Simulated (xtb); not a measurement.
O4Ru, charge +1, doublet, geometry from GFN2-xTB (such geometries of metal compounds can be far from the true shape) (the multiplicity is a formal guess), atoms displaced at random by about 0.06 Å a coordinate; xtb with GFN2-xTB.

This input is right and runs as meant.

Here is a job for xtb.
```
$ xtb mol.xyz --gfn 2 --chrg 1 --uhf 1 --opt --json

# file mol.xyz
5

Ru     0.06690155     0.04027641     0.00319421
O      1.21584372     0.66690769    -0.86614681
O      0.76373516    -0.90375194     1.18095642
O     -0.96003778    -0.88644663    -0.85697841
O     -1.01509891     1.09990822     0.57244345
```

It converges to -18.51945 Eh.

Edit:
```diff
-$ xtb mol.xyz --gfn 2 --chrg 1 --uhf 1 --opt --json
+$ xtb mol.xyz --gfn 3 --chrg 1 --uhf 1 --opt --json
```

Problem. What happens when this is run?

Solution. --gfn 3 names no method. The program accepts it and gives the same energy as the correct input, -18.51945 Eh, so here the slip does no harm.

Edit:
```diff
-$ xtb mol.xyz --gfn 2 --chrg 1 --uhf 1 --opt --json
+$ xtb mol.xyz --gfn 2 --chrg 1 --uhf 1 --opt --solvent --json
```

Problem. What does the program do after this edit?

Solution. An option is misspelt. The program ignores the option; the run is otherwise unchanged.

Edit:
```diff
-$ xtb mol.xyz --gfn 2 --chrg 1 --uhf 1 --opt --json
+$ xtb mol.xyz --gfn 2 --chrg 1 --uhf 1 --opt --cycles 2 --json
```

Problem. Predict the outcome of the edited job.

Solution. --cycles 2 stops the optimiser early. The run doesn't converge: `*** FAILED TO CONVERGE GEOMETRY OPTIMIZATION IN 2 ITERATIONS ***`.
